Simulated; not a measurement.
Values are calculated unless marked as measured or tabulated.
Polarisability of neutral americium, [Rn] 5f7 7s2, at imaginary frequency. Code: a radial shooting solver on a logarithmic mesh with Libxc functionals. Model: scalar-relativistic Kohn-Sham, exchange-only LDA, spin-polarised, spherical densities, finite nucleus; open shells are filled with parallel spins first (spin-orbit coupling, left out, can overturn this in heavy ions); Fermi nuclear charge, rms radius 5.9048 fm. Response by self-consistent Sternheimer equations with the Hartree and adiabatic exchange-only LDA kernel, the relativistic mass of each level held fixed and spin-orbit coupling left out.

| w (hartree) | alpha1(iw) (bohr^3) |
|---|---|
| 0.00266 | 157.1 |
| 0.0143 | 154.8 |
| 0.0360 | 143.3 |
| 0.0697 | 117.5 |
| 0.118 | 83.38 |
| 0.186 | 53.27 |
| 0.280 | 32.79 |
| 0.413 | 20.50 |
| 0.605 | 13.22 |
| 0.892 | 8.579 |
| 1.35 | 5.344 |
| 2.12 | 3.026 |
| 3.59 | 1.465 |
| 6.94 | 0.5401 |
| 17.5 | 0.1189 |

Static values: alpha1 = 157.2 bohr^3 (23.30 angstrom^3; uncoupled 311.1). Recommended static value: 131 bohr^3 (Schwerdtfeger and Nagle, 2023 table).

The calculation behind this took 2.3 s on one thread (processor not recorded).
